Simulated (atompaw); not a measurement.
Pseudopotential generation for Te (Z = 52): PAW (atompaw), PBE, scalar-relativistic.

| Quantity | Value |
| --- | --- |
| Element | tellurium |
| Generator | atompaw 4.2.0.5 |
| Type | PAW |
| Functional | PBE |
| Relativity | scalar-relativistic |
| Frozen core | [Kr] 4d10 |
| Valence charge | 6 |
| Reference configuration | 5s2 5p4 |
| Partial waves | 5s (bound): rc 1.90 bohr; 5s channel at 0.9 Ry: rc 2.35 bohr; 5p (bound): rc 2.35 bohr; 5p channel at 0.05 Ry: rc 2.35 bohr; 5d channel at 0.35 Ry: rc 2.35 bohr |
| Local potential | vpsmatchnc scheme with l = 3 at 0 Ry, radius 2.10 bohr |
| Core correction | smooth core density matched at 1.20 bohr |
| Augmentation charge | besselshape compensation charge, radius 1.80 bohr; PAW radius 2.35 bohr; waves and projectors: custom rrkj vanderbiltortho |

All-electron outer shells of the reference configuration (PBE, scalar-relativistic, ld1.x):

```tsv
shell	level (eV)	outermost node (bohr)	outermost maximum (bohr)
4p	-114.41	0.38	0.74
4d	-41.65	0.36	0.81
5s	-15.11	0.91	1.80
5p	-5.95	1.00	2.17
```

Calculated quality:

* Cutoffs needed: 10 Ry and 18 Ry (the cutoffs (Ry, on a coarse ladder) from which the occupation-weighted sum of valence levels, in a spherical-Bessel basis at the reference potential, stays within 10 and 1 mRy of its value at 400 Ry)
* Ghost test: ghost states, extra bound levels that the all-electron valence spectrum of the same l lacks: p at -158.7 eV, s at -68.4 eV, d at -7.7 eV; a true bound ghost makes a file unfit for plane-wave use (spherical-Bessel basis up to 400 Ry, 20 bohr box)
* Lowest eigenvalue of the overlap operator: 0.12 (s channel)
* Overlap eigenvalues printed by atompaw (projector basis): 0.0046, 0.337, 10.8, 397, 6.5e+04
* Share of each valence orbital outside the PAW sphere: 5s 31 %, 5p 57 %

Generation and tests took about 4.6 s on one core of a shared server CPU.
